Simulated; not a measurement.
Question: Charge is removed step by step from the 3d level of Ds, starting from [Rn] 5f14 6d9 7s1. All-electron calculation, scalar-relativistic Kohn-Sham, PBE, spin-unpolarised, spherical densities, finite nucleus; Fermi nuclear charge, rms radius 6.05 fm (estimated from 0.836 A^(1/3) + 0.57 fm). Program: a radial shooting solver on a logarithmic mesh with Libxc functionals. At the starting occupation the eigenvalue is -5985.8 eV. Estimate the energy to remove one whole electron from this level, the eigenvalue at the end, and how far E(n) bends from a straight line.

Answer: Delta-SCF 6029.2 eV; final eigenvalue -6110.2 eV; the deviation from the straight line is -15.515 eV at 0.5 electron removed, the largest on the grid computed. Slater's transition state (half an electron removed) gives 6047.6 eV. Integrating minus the eigenvalue over the occupation (Janak's theorem) gives 6047.7 eV. In this scalar-relativistic scheme the density is built from large components alone, so the theorem holds only approximately. The mean slope of the eigenvalue, de/dn, is 124 eV per electron.

Time and hardware: 11 timed runs behind this needed 0.2 to 0.21 s of wall time each (median 0.2 s), on one thread (processor not recorded).
